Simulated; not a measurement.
Program: an electronic-structure code.

Input file:

```yaml
crystal:
  lattice:
    - [7.398, 0.0, 0.0]
    - [-3.699, 6.406856, 0.0]
    - [0.0, 0.0, 12.0]
  atoms:
    - { symbol: C, position: [-0.00338081, -0.02377946, 0.07349763] }
    - { symbol: C, position: [0.21613323, 0.08599561, 0.07346001] }
    - { symbol: C, position: [-0.00553208, 0.30769702, 0.0733893] }
    - { symbol: C, position: [0.21835304, 0.4196826, 0.07348838] }
    - { symbol: C, position: [-0.00516872, 0.6433072, 0.07346497] }
    - { symbol: C, position: [0.21800016, 0.75483916, 0.07346802] }
    - { symbol: C, position: [0.32766894, -0.02562239, 0.07337684] }
    - { symbol: C, position: [0.55165405, 0.08630879, 0.07324283] }
    - { symbol: C, position: [0.32810569, 0.30992425, 0.07342579] }
    - { symbol: C, position: [0.55124303, 0.42153991, 0.07329893] }
    - { symbol: C, position: [0.32992953, 0.642821, 0.07348442] }
    - { symbol: C, position: [0.54948038, 0.75260503, 0.07344592] }
    - { symbol: C, position: [0.66155302, -0.02341889, 0.0733305] }
    - { symbol: C, position: [0.88470746, 0.0881955, 0.07337822] }
    - { symbol: C, position: [0.66329654, 0.30960052, 0.07321351] }
    - { symbol: C, position: [0.88291873, 0.41931688, 0.07334271] }
    - { symbol: C, position: [0.66111048, 0.64106105, 0.07341815] }
    - { symbol: C, position: [0.8850547, 0.7530806, 0.07347854] }
    - { symbol: C, position: [0.62180408, 0.20099247, 0.32220606] }
    - { symbol: O, position: [0.46806169, 0.20741271, 0.32249449] }
    - { symbol: O, position: [0.77545225, 0.19447915, 0.32326081] }
basis:
  ecutwfc: 420.0
kpoints:
  mp_grid: { grid: [2, 2, 1] }
hamiltonian:
  xc: lda
scf:
  occupations: { method: gaussian, width: 0.05 }
  lower_state_search: "off"
neb:
  images: 5
  f_tol: 0.05
  initial_path: idpp
  max_iterations: 15
  final_atoms:
    - { symbol: C, position: [-0.01840363, -0.02168415, 0.0662528] }
    - { symbol: C, position: [0.20816748, 0.09156962, 0.06598342] }
    - { symbol: C, position: [-0.02235334, 0.30866947, 0.08783329] }
    - { symbol: C, position: [0.21243591, 0.42605144, 0.08714124] }
    - { symbol: C, position: [-0.0184098, 0.64295617, 0.06626342] }
    - { symbol: C, position: [0.20816783, 0.75627599, 0.06598141] }
    - { symbol: C, position: [0.31890361, -0.02071286, 0.06253285] }
    - { symbol: C, position: [0.53864302, 0.08915415, 0.06108797] }
    - { symbol: C, position: [0.31975494, 0.30859259, 0.06694929] }
    - { symbol: C, position: [0.5401517, 0.42212853, 0.06079324] }
    - { symbol: C, position: [0.31975658, 0.6508422, 0.06695215] }
    - { symbol: C, position: [0.54014521, 0.75769908, 0.06073507] }
    - { symbol: C, position: [0.64966908, -0.02295154, 0.06071341] }
    - { symbol: C, position: [0.87001305, 0.08380114, 0.06756138] }
    - { symbol: C, position: [0.64968789, 0.312294, 0.06084865] }
    - { symbol: C, position: [0.87000415, 0.42588919, 0.06760985] }
    - { symbol: C, position: [0.65114724, 0.64541062, 0.06154286] }
    - { symbol: C, position: [0.87092381, 0.75529736, 0.06290856] }
    - { symbol: C, position: [0.75267731, 0.17410111, 0.32049669] }
    - { symbol: O, position: [1.09558092, 0.36764684, 0.18917088] }
    - { symbol: O, position: [0.80954264, 0.17965614, 0.40814151] }
  order_check: false
```

Command:

```bash
$ dft run input.yaml --threads 1 --pin off --max-ram 3072MiB --backend cpu --events-out ev --progress --plain --runs-dir out
```

Task: What happens?

Result: It did not converge within its limit.

```
[...]
Error: did not converge after 100 iterations: dr2 = 2.83e-1 (threshold 1.00e-7), under the density mixer `msr1`, which `scf.mixing.algorithm: auto` chose by the deck's other keys (type `scf.mixing.algorithm: msr1` to keep it); raise `scf.max_iter`, which need not help a stalled SCF, or adjust the mixing (`scf.mixing`) or, under a smearing, its width (`scf.occupations.width`, in either direction: another width is another result) — the other mixer that `auto` picks from is left to try …
```

Timing: 3 timed runs behind this (inputs of 21 atoms; 1 unconverged or failed) lasted 3 to 6.3 min of wall time each, on one thread of Intel Xeon at 2.5 GHz (Skylake/Cascade Lake). The hosts were shared, and the program was a development build.
